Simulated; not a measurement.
Method: the program with frozen-core CCSD(T)/cc-pVTZ // PBE0-D3(BJ)/def2-TZVP. The geometry is that of the parent before the electron was removed.

Input:
```yaml
crystal:
  periodic: [false, false, false]
  atoms:
    - { symbol: S, position_ang: [1.601115, -0.568226, -0.829952] }
    - { symbol: C, position_ang: [0.206801, -0.307131, 0.292611] }
    - { symbol: C, position_ang: [-1.172348, -0.323138, -0.257573] }
    - { symbol: C, position_ang: [-0.734939, 0.830601, 0.114484] }
    - { symbol: H, position_ang: [2.50487, 0.132089, -0.12535] }
    - { symbol: H, position_ang: [0.398595, -0.718917, 1.2819] }
    - { symbol: H, position_ang: [-1.938278, -0.93869, -0.69738] }
    - { symbol: H, position_ang: [-0.86582, 1.893414, 0.221258] }
basis:
  gaussian: { orbitals: cc-pVTZ }
correlation:
  method: ccsd_t
total_charge: 1
magnetization:
  spin_polarized: true
  initial_magnetization: 1
```

Output:

```
WARN dft: RAYON_NUM_THREADS=2 ignored (pool sized by the plan → 2); use --threads N
Functional definition: HF
1017 factors; integrals over basis functions are off by at most 1.2e-3 eV
mean field evaluation 1: about -13957.7605 eV, gradient 3.0e1 eV
mean field evaluation 2: about -13957.7682 eV, gradient 3.0e1 eV
mean field evaluation 4: about -13962.6391 eV, gradient 3.3e0 eV
mean field evaluation 8: about -13962.7790 eV, gradient 2.4e-1 eV
mean field evaluation 16: about -13961.2972 eV, gradient 1.6e1 eV
mean field evaluation 32: about -13961.9345 eV, gradient 3.1e0 eV
mean field evaluation 64: about -13962.0507 eV, gradient 5.9e0 eV
mean field evaluation 96: about -13962.0596 eV, gradient 1.6e-1 eV
mean field evaluation 128: about -13962.0595 eV, gradient 8.4e-2 eV
mean field evaluation 160: about -13960.4530 eV, gradient 3.4e0 eV
mean field evaluation 192: about -13962.0546 eV, gradient 1.1e-1 eV
mean field -13962.78105497 eV, -513.1227394571 hartree, gradient 2.1e-6 eV, S^2 0.766905; 5 other end points of the search recorded, 0 dependent functions left out
8 core orbitals not correlated
reference -13962.78105497 eV, -513.1227394571 hartree; 11, 10 occupied and 161, 162 virtual orbitals, 1017 factors
second order -16.67941574 eV of doubles, -0.00000000 eV of singles
cycle   1  -17.09861695 eV  change   -4.2e-1 eV  update   9.4e-2
cycle   2  -17.59582001 eV  change   -5.0e-1 eV  update   3.1e-2
cycle   3  -17.69531299 eV  change   -9.9e-2 eV  update   1.9e-2
cycle   4  -17.69426371 eV  change    1.0e-3 eV  update   8.8e-3
cycle   5  -17.69731443 eV  change   -3.1e-3 eV  update   6.8e-3
cycle   6  -17.69913690 eV  change   -1.8e-3 eV  update   4.0e-3
cycle   7  -17.69964548 eV  change   -5.1e-4 eV  update   1.8e-3
cycle   8  -17.70048634 eV  change   -8.4e-4 eV  update   1.1e-3
cycle   9  -17.70036606 eV  change    1.2e-4 eV  update   6.3e-4
cycle  10  -17.70022415 eV  change    1.4e-4 eV  update   3.7e-4
cycle  11  -17.70045123 eV  change   -2.3e-4 eV  update   2.7e-4
cycle  12  -17.70040719 eV  change    4.4e-5 eV  update   2.0e-4
cycle  13  -17.70051924 eV  change   -1.1e-4 eV  update   1.6e-4
cycle  14  -17.70050477 eV  change    1.4e-5 eV  update   1.1e-4
cycle  15  -17.70043637 eV  change    6.8e-5 eV  update   5.3e-5
cycle  16  -17.70044840 eV  change   -1.2e-5 eV  update   2.5e-5
perturbative correction -0.88118994 eV, -0.0323831332 hartree
Total energy: -13981.36269331 eV, -513.8056020711 hartree
```

Cost: very roughly 3 core-minutes.
